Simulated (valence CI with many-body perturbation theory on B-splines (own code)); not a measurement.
Results of a calculation; reference values are marked as such.
# Sensitivity of CI+MBPT for Mc102+

Method: valence CI with perturbative core correlation (CI+MBPT): three valence electrons over a frozen Dirac-Fock core [Ne], radial functions for each j: 6 s, 6 p, 5 d, 3 f, 1 g, with the one-electron correlation potential Σ1, the two-electron term Σ2, the three-electron term Σ3, Breit, model QED; selected CI, second order for the rest, scaled by the run's own slope (own B-spline code, finite nucleus).

The last digits are not significant, and no measured levels were compared; by estimate large intervals hold to a few tenths of a per cent, small ones and those within an open d or f shell to about a per cent. The start configuration was taken from a lighter ion of the sequence.

The reference run has the lowest level (3s^2 3p1/2) J=1/2 and an ionisation energy of 21143.6 eV. Its largest variational space holds 2893 state functions.

Levels are named by their leading jj configuration (3d3/2^4 stands for four electrons in 3d with j = 3/2), which in mixed levels can hold well under half, so a name can repeat and another be missing. Letters in brackets count levels of one name in rising energy.

Changed runs:
A. screening of Σ1 on → off
B. logarithmic knot step 0.27 → 0.2
C. Breit term on → off
D. scale of Σ2 1 → 3 (bad on purpose)

Excitation energies of the reference run in × 10³ cm⁻¹, and shifts in cm⁻¹:

```
                     Level  Reference       A        B        C       D
        (3s 3p1/2^2) J=1/2     2661.1     -32     +129  -211283   -3444
        (3s^2 3p3/2) J=3/2      28508     +60      +32  +311745   +6280
(3s 3p1/2 3p3/2) J=3/2 [a]      30674     +29     +154  +114688   +9979
    (3s 3p1/2 3p3/2) J=5/2      30940     +28     +156  +144229   +5620
(3s 3p1/2 3p3/2) J=3/2 [b]      31164     +39     +124  +167555   +3677
    (3s 3p1/2 3p3/2) J=1/2      31372     +28     +156  +114034   -3233
        (3s^2 3d3/2) J=3/2      31912     +56      +73  +271190   -9510
(3s 3p1/2 3d3/2) J=3/2 [a]      33603     +32     +173   +70772   +6615
     (3p1/2^2 3p3/2) J=3/2      33890     +10     +236    -6593   -2358
    (3s 3p1/2 3d3/2) J=5/2      33908     +36     +162  +142142   +2164
    (3s 3p1/2 3d3/2) J=1/2      34362     +36     +162  +103614   -8036
(3s 3p1/2 3d3/2) J=3/2 [b]      34560     +26     +189   +75893  -11878
    Ionisation energy (eV)    21143.6  +0.013  +0.0047    +59.8    +0.8
```

Run times: 4 timed runs behind this took 8.8 to 10 s of wall time each, on one thread of Arm Neoverse V1. The hosts were shared with other jobs.
